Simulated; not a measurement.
Reactions of `C[BH][AlH2]`.

Computed with an electronic-structure code on PBE0-D4/def2-TZVP structures; ΔE is electronic, products minus reactants. CCSD(T)/CBS adds triple-zeta CCSD(T) − MP2 to the extrapolated MP2 energy (def2 sets, frozen cores). This one scheme is used for every species. DFT in def2-TZVPP. B3LYP here is the variant with VWN-RPA as its local correlation; programs differ in this. For Ga, Se outer-core shells are correlated without core-valence functions, which leaves a few kJ/mol of doubt a bond. Scalar relativity is left out up to krypton. One conformer a species, not always the lowest.

| reaction | CCSD(T)/CBS(def2) (kJ/mol) |
| --- | --- |
| `C[BH][AlH2]` + `[CH2]1[NH][AlH]1` → `[AlH2][N]1[CH2][AlH]1` + `BC` | ? |
| `C[BH][AlH2]` + CH₃OH → `CBCO` + `[AlH3]` | -37 |
| `C[BH][AlH2]` + CH₃NH₂ → `CN[BH][AlH2]` + CH₄ | -161 |
| `C[BH][AlH2]` + `O=C(O)O` → `CBOC(=O)O` + `[AlH3]` | -151 |
| `C[BH][AlH2]` + `N=C(N)O` → `N/C(O)=[N]\[AlH2]` + `BC` | ? |
| `C[BH][AlH2]` + `[NH2][Ga]([Cl])[Cl]` → `C[NH][Ga]([Cl])[Cl]` + `[BH2][AlH2]` | ? |
| `C[BH][AlH2]` + `OC=[Se]` → `CBOC=[Se]` + `[AlH3]` | -161 |
| `C[BH][AlH2]` + `OC[SeH]` → `COC[SeH]` + `[BH2][AlH2]` | 82 |
| `C[BH][AlH2]` + `C[SiH2]BN` → `C[SiH2]B[NH][AlH2]` + `BC` | -107 |
| `C[BH][AlH2]` + H₂S → `[AlH2][SH]` + `BC` | -156 |

Problem. Fill in the missing values. (An estimate is asked.)

Solution. Computed: `C[BH][AlH2]` + `[CH2]1[NH][AlH]1` → `[AlH2][N]1[CH2][AlH]1` + `BC`: -143.3 kJ/mol; `C[BH][AlH2]` + `N=C(N)O` → `N/C(O)=[N]\[AlH2]` + `BC`: -144.8 kJ/mol; `C[BH][AlH2]` + `[NH2][Ga]([Cl])[Cl]` → `C[NH][Ga]([Cl])[Cl]` + `[BH2][AlH2]`: +83.0 kJ/mol.

Largest T1 diagnostic: 0.017, for `CBOC=[Se]`.

Wall times of runs on species here (3 to 14 atoms): PBE0-D4/def2-TZVPP single point (25 runs), 0.25 to 4.2 s each; PBE0-D4/def2-TZVP relaxation (25 runs), 0.6 to 55 s each; PBE0-D4/def2-TZVP vibrational analysis (20 runs), 1.7 s to 3.2 min each; CCSD(T)/def2-TZVPP single point (25 runs), 0.3 s to 13 min each. They ran on 2 to 4 threads of various AMD EPYC, Arm Neoverse and Intel Xeon processors (where recorded). Some hosts were shared, and the program was a development build.
